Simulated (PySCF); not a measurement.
`CC(=S)[C@@H](C)[C@@H](C)F`, C$_{6}$H$_{11}$FS

Geometry:
```
atom   x (Å)   y (Å)   z (Å)
  C1  -2.279  -0.517   0.456
  C2  -1.390  -0.370  -0.722
  S3  -1.794  -0.977  -2.176
  C4  -0.056   0.306  -0.547
  C5  -0.104   1.499   0.407
  C6   0.968  -0.758  -0.085
  C7   2.407  -0.272  -0.121
  F8   0.669  -1.153   1.206
  H9  -3.133  -1.144   0.212
 H10  -1.727  -0.955   1.287
 H11  -2.641   0.458   0.782
 H12   0.280   0.637  -1.535
 H13  -0.247   1.169   1.433
 H14   0.823   2.062   0.349
 H15  -0.919   2.165   0.132
 H16   0.853  -1.659  -0.704
 H17   2.663   0.052  -1.125
 H18   2.548   0.551   0.573
 H19   3.070  -1.084   0.170
```

Computed with TDDFT CAM-B3LYP/def2-SVPD circular dichroism and optical rotation, one conformer, gas phase in PySCF. Geometry: GFN2-xTB.

The molecule is flexible and this is one conformer; a measurement averages over conformers. States above about 7.7 eV (minus the energy of the highest occupied orbital) lie near or above the ionisation threshold and depend on the basis.

Draw the ECD and absorption spectra from the lowest 16 states, each a Gaussian of half-width 0.3 eV at 1/e height.


```
E (eV)  λ (nm)  Δε (L mol⁻¹ cm⁻¹)  ε (L mol⁻¹ cm⁻¹)
  2.05     605              -0.07             0.201
  2.15     577              -0.20             0.547
  2.25     552              -0.43              1.19
  2.35     528              -0.75              2.08
  2.45     506              -1.05               2.9
  2.55     487              -1.18              3.24
  2.65     468              -1.05               2.9
  2.75     451              -0.75              2.08
  2.85     435              -0.43              1.19
  2.95     421              -0.20             0.547
  3.05     407              -0.07             0.201
  3.15     394              -0.02            0.0593
  3.25     382              -0.01                 0
  3.35     370               0.00                 0
  3.45     360               0.00                 0
  3.55     349               0.00                 0
  3.65     340               0.00                 0
  3.75     331               0.00                 0
  3.85     322               0.00                 0
  3.95     314               0.00                 0
  4.05     306               0.00                 0
  4.15     299               0.00                 0
  4.25     292               0.00                 0
  4.35     285               0.00                 0
  4.45     279               0.00                 0
  4.55     273               0.00            0.0529
  4.65     267               0.00               0.5
  4.75     261               0.00              3.78
  4.85     256               0.00              22.9
  4.95     251               0.00               111
  5.05     246              -0.02               430
  5.15     241              -0.05              1340
  5.25     236              -0.12              3330
  5.35     232              -0.23              6640
  5.45     228              -0.37             10600
  5.55     223              -0.40             13600
  5.65     220              -0.03             14200
  5.75     216              +1.38             12300
  5.85     212              +4.80              9290
  5.95     208             +10.79              6900
  6.05     205             +18.21              5550
  6.15     202             +23.71              4700
  6.25     198             +23.86              3790
  6.35     195             +18.08              2780
  6.45     192              +9.25              1940
  6.55     189              +1.09              1430
  6.65     186              -4.53              1240
  6.75     184              -7.78              1330
  6.85     181              -9.53              1740
  6.95     178             -10.35              2430
  7.05     176             -10.61              3240
  7.15     173             -10.57              3970
  7.25     171             -10.15              4440
  7.35     169              -9.04              4610
  7.45     166              -7.49              4640
  7.55     164              -6.91              4860
  7.65     162              -9.17              5540
  7.75     160             -14.82              6570
  7.85     158             -22.16              7510
  7.95     156             -28.21              7770
  8.05     154             -30.50              7100
```
Δε uses R in velocity form, ε uses f in length form. Only the states computed contribute, so the short-wavelength end is incomplete.

Run time: the PySCF run behind this (19 atoms in its input) took 5.4 min on one thread of Arm Neoverse V1, with a peak memory of 1.2 GiB. The host was shared, so the time is rough.
